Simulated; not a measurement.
Computed with an electronic-structure code on PBE0-D4/def2-TZVP structures; ΔE is electronic, products minus reactants. CCSD(T)/CBS is the MP2 limit (def2-TZVPP, def2-QZVPP) plus CCSD(T) − MP2 in def2-TZVPP, frozen cores. DFT in def2-TZVPP. Each species was taken in one conformer, which may not be the lowest.

Consider the formal exchange of groups at the Si–C bond: `NC[SiH2]O` + `CCOB(C)Cl` → `CB(Cl)[SiH2]O` + `CCOCN`.

Question: Is it downhill or uphill in electronic energy at CCSD(T)/CBS, and by how much? (Best estimate.)

Answer: The calculation gave: Uphill: ΔE = +2.18 eV.

Question: What do these levels give: r2SCAN, PBE0, SCS-MP2/def2-TZVPP, HF/def2-QZVPP, SCS-MP2/def2-QZVPP, MP2/CBS(def2)? (Best estimate.)

Answer: Computed: r2SCAN 2.13, PBE0 2.06, SCS-MP2/def2-TZVPP 2.21, HF/def2-QZVPP 2.13, SCS-MP2/def2-QZVPP 2.22, MP2/CBS(def2) 2.28 eV.

Largest T1 diagnostic among the species: 0.012.

From PBE to PBE0 (25 % exact exchange), in def2-TZVPP and without D4, ΔE moves by +0.06 eV. In def2-TZVPP, CCSD(T) changes the Hartree–Fock value by +0.05 eV (the triples alone add +0.00 eV) and MP2 changes it by +0.15 eV. The D4 term adds +0.05 eV with B3LYP and +0.02 eV with PBE0; it sums over pairs of atoms, weighted by their polarisabilities, and B3LYP, whose exchange is more repulsive, gets the larger term.

B3LYP here is the variant with VWN-RPA as its local correlation; programs differ in this.

Wall-clock times of runs on species here (11 to 14 atoms): PBE0-D4/def2-TZVPP single point (4 runs), 2.9 to 3.7 s each on 2 to 4 threads, plus one NVIDIA H100 GPU for one of the runs; CCSD(T)/def2-TZVPP single point (4 runs), 7 s to 6.1 min each on 2 to 4 threads, plus one NVIDIA H100 GPU for one of the runs. They ran on various AMD EPYC and Arm Neoverse processors. The hosts and some GPUs were shared with other jobs. The program was a development build.
